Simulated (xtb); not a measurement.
Intended: C$_{3}$H$_{8}$As (SMILES [CH2][As](C)C), doublet, at a GFN2-xTB geometry, atoms displaced at random by about 0.06 Å a coordinate, GFN2-xTB (xtb).

Here is a job for xtb.
```
$ xtb mol.xyz --gfn 2 --chrg 0 --uhf 1 --ohess --iterations 3 --json

# file mol.xyz
12

C     -0.28745158     1.70413711    -0.42765106
As    -0.08629870     0.00251658     0.44489401
C      1.56631435    -0.71609102    -0.35467431
C     -1.39836226    -0.97689300    -0.67227162
H      0.47940097     2.38967971    -0.44598291
H     -1.12425117     2.13132207    -0.55535516
H      1.86601973    -1.73064315    -0.13327755
H      2.52097075     0.10065426    -0.06612217
H      1.56142423    -0.53659840    -1.45713660
H     -2.23362548    -0.69678658    -0.40957866
H     -1.12857528    -0.99237560    -1.60566026
H     -1.36384825    -2.07606569    -0.40545451
```

The log (banner, timings and long lists left out):

```
          :  Broyden damping             0.4000000          :
          :  net charge                          0          :
          :  unpaired electrons                  1          :
          ...................................................

 iter      E             dE          RMSdq      gap      omega  full diag
   1    -12.9036969 -0.129037E+02  0.435E+00    5.02       0.0  T
   2    -12.9245057 -0.208088E-01  0.347E+00    5.40       1.0  T
   3    -12.9341155 -0.960985E-02  0.178E+00    5.04       1.0  T

   *** convergence criteria cannot be satisfied within 3 iterations ***

         #    Occupation            Energy/Eh            Energy/eV
      -------------------------------------------------------------
         1        2.0000           -0.6086837             -16.5631
       ...           ...                  ...                  ...
         7        2.0000           -0.4705419             -12.8041
         8        2.0000           -0.4609165             -12.5422
         9        2.0000           -0.4533716             -12.3369
        10        2.0000           -0.4237371             -11.5305
        11        2.0000           -0.4122919             -11.2190
ERROR STOP

Error termination. Backtrace:
        12        2.0000           -0.3813438             -10.3769
        13        1.0000           -0.3074448              -8.3660 (HOMO)
        14                         -0.1222715              -3.3272 (LUMO)
        15                         -0.0882432              -2.4012
        16                         -0.0460278              -1.2525
        17                          0.0382393               1.0405
        18                          0.0929989               2.5306
       ...                                ...                  ...
        29                          0.8645079              23.5245
      -------------------------------------------------------------
                  HL-Gap            0.1851734 Eh            5.0388 eV
             Fermi-level           -0.2796262 Eh           -7.6090 eV

########################################################################
[ERROR] Program stopped due to fatal error
-3- Single point calculation terminated
-2- xtb_calculator_singlepoint: Electronic structure method terminated
-1- scf: Self consistent charge iterator did not converge
########################################################################

abnormal termination of xtb
```

Problem. What went wrong, and how is it mended?

Solution. --iterations 3 is too few SCF cycles. The run doesn't converge: `-1- scf: Self consistent charge iterator did not converge`. Mend: leave the default.
```diff
-$ xtb mol.xyz --gfn 2 --chrg 0 --uhf 1 --ohess --iterations 3 --json
+$ xtb mol.xyz --gfn 2 --chrg 0 --uhf 1 --ohess --json
```
The mended run converges to -12.76701 Eh.
